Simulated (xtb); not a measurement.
Input for xtb:
```
$ xtb mol.xyz --gfn 1 --opt --json

# file mol.xyz
4

B     -0.00561143     0.03241528    -0.01123868
F     -0.01655165     1.31480651     0.00452028
F      1.14736416    -0.64909435    -0.01140093
F     -1.13382416    -0.65440399     0.01345771
```

**Question.** What does this run give for the HOMO-LUMO gap, total energy at the end of the optimisation?

**Answer.** 
HOMO-LUMO gap: 9.08 eV
total energy at the end of the optimisation: -16.957107 Ha
